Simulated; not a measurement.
Results of a calculation; reference values are marked as such.
Ionisation ladder of lawrencium, from Lr88+ to Lr102+. Each ion is in the ground configuration listed by NIST, and IE = E(next ion) - E(this ion), with E = 0 for the bare nucleus. Code: a radial shooting solver on a logarithmic mesh with Libxc functionals. Model: non-relativistic Kohn-Sham, LDA (Slater exchange, Perdew-Wang correlation), spin-unpolarised, spherical densities, point nucleus; relativity is left out, which matters for an element this heavy.

species,configuration,E (hartree),"IE, Delta-SCF (eV)",-e(HOMO) (eV),HOMO,<r> HOMO (bohr),"IE, NIST (eV)",kind,error (eV)
Lr88+,[Ne] 3s2 3p3,-22750.4349,12821.6,12733.5,3p,0.132,13300,theory,-478.4
Lr89+,[Ne] 3s2 3p2,-22279.2511,12997.5,12909.6,3p,0.131,15300,theory,-2302.5
Lr90+,[Ne] 3s2 3p1,-21801.6013,13172.8,13085.3,3p,0.131,15600,theory,-2427.2
Lr91+,[Ne] 3s2,-21317.5090,13527.6,13447.6,3s,0.139,16000,theory,-2472.4
Lr92+,[Ne] 3s1,-20820.3785,13681.7,13606.8,3s,0.139,16200,theory,-2518.3
Lr93+,[Ne],-20317.5854,31614,31382,2p,0.0507,32400,theory,-786.1
Lr94+,[He] 2s2 2p5,-19155.7976,32079,31846,2p,0.0505,32900,theory,-821.3
Lr95+,[He] 2s2 2p4,-17976.9289,32544,32311,2p,0.0503,33400,theory,-855.7
Lr96+,[He] 2s2 2p3,-16780.9486,33010,32777,2p,0.0501,33900,theory,-889.9
Lr97+,[He] 2s2 2p2,-15567.8504,33475,33243,2p,0.0499,41600,theory,-8125.0
Lr98+,[He] 2s2 2p1,-14337.6676,33937,33707,2p,0.0497,42300,theory,-8363.1
Lr99+,[He] 2s2,-13090.5082,34580,34393,2s,0.0591,43200,theory,-8620.3
Lr100+,[He] 2s1,-11819.7270,34933,34764,2s,0.0590,43759,theory,-8825.8
Lr101+,[He],-10535.9557,142630,141854,1s,0.0146,170116,theory,-27485.9
Lr102+,1s1,-5294.3946,144068,143392,1s,0.0146,172928,theory,-28860.2

Reference values: NIST Atomic Spectra Database (exp. = measured, semi-emp. = semi-empirical, theory = theoretical value adopted there). The ionisation energy per charge of the ion left behind rises most, in proportion, at Lr101+ ([He]), from 345.87 to 1398.3 eV. Relativity is left out here, which matters for elements this heavy. Spin polarisation and multiplet splitting are left out, so open shells lie too high by an amount that depends on their filling.

Beside tabulated values, note that spin-unpolarised runs miss the spin-polarisation part of the exchange energy of open shells.

Run times: 15 timed runs behind this took 0.01 to 0.05 s of wall time each (median 0.03 s), on one thread (processor not recorded).
